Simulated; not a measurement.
A thermochemical cycle in electronic energies (no zero-point or thermal terms), species as SMILES, kcal/mol. Structures are relaxed separately at B3LYP-D3(BJ)/def2-TZVP. Correlated levels leave the core frozen unless marked. UHF or UKS for open shells. Spin-orbit coupling is left out. No relativistic terms. Basis-set limits of correlation are two-point, X^-3; Hartree-Fock from the larger set. Anions need diffuse functions, of which def2-TZVPD holds fewer than the aug- sets.

```
step                                                                                    CCSD(T)/CBS(aug-cc-pV(T+d)Z,aug-cc-pV(Q+d)Z)  wB97X-V/def2-TZVPD
--------------------------------------------------------------------------------------  -----------------------------------------------------  ---------------------------
bond energy D: CN[SiH3] -> C[N][SiH3] + H atom                                                                                          111.5                        108.4
electron affinity EA, positive where the anion is bound: C[N][SiH3] + e- → C[N-][SiH3]                                                   40.4                         36.0
ionisation of the H atom at the same level, IE                                                                                          313.7                        314.1
```

### Question
Find the deprotonation energy A: CN[SiH3] -> C[N-][SiH3] + H+.

### Answer
Breaking the bond, ionising the H atom and attaching the electron to the radical add up to the deprotonation, A = D + IE - EA. At CCSD(T)/CBS(aug-cc-pV(T+d)Z,aug-cc-pV(Q+d)Z): A = D + IE - EA = 111.5 + 313.7 - 40.4 = 384.8. At wB97X-V/def2-TZVPD: A = D + IE - EA = 108.4 + 314.1 - 36.0 = 386.5. The functional differs from the first level by -3.1 in D, -4.4 in EA and +1.7 in A; for EA and A the gap mixes functional and basis. The site is the one shown; other sites or isomers of the anion may lie lower.
